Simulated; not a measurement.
Question: These are the eigenvalues of the occupied orbitals of an atom or ion with whole-number occupations (hartree). Method: non-relativistic Kohn-Sham, LB94 model potential, spin-polarised, spherical densities, point nucleus; computed with a radial shooting solver on a logarithmic mesh with Libxc functionals.

orbital  eigenvalue
1s down   -3977.310
1s up     -3977.308
2s up     -713.2591
2s down   -713.2403
2p up     -691.8841
2p down   -691.8741
3s up     -198.1206
3s down   -198.1143
3p up     -187.5229
3p down   -187.5124
3d up     -167.6774
3d down   -167.6546
4s up     -66.57830
4s down   -66.56686
4p up     -61.60282
4p down   -61.59045
4d up     -52.30861
4d down   -52.29506
4f up     -39.41328
4f down   -39.40274
5s up     -29.59975
5s down   -29.55485
5p up     -27.50109
5p down   -27.45041
5d up     -23.71776

Which element is it, and in what charge state? The configuration may be excited. Open shells, if any, are filled with parallel spins first.

Answer: Z = 95, americium, charge +24: Am24+ in [Xe] 4f14 5d3. The list shows which subshells hold electrons but not how many an open one holds; the 1s level, -3977.3 hartree, gives Z - s = 89.2 by -(Z - s)^2/2, which with screening narrows Z to a few neighbours, and the depths of the outer levels then fix element, charge and occupations together.

Run time: the calculation behind this took 0.22 s of wall time on one thread (processor not recorded).
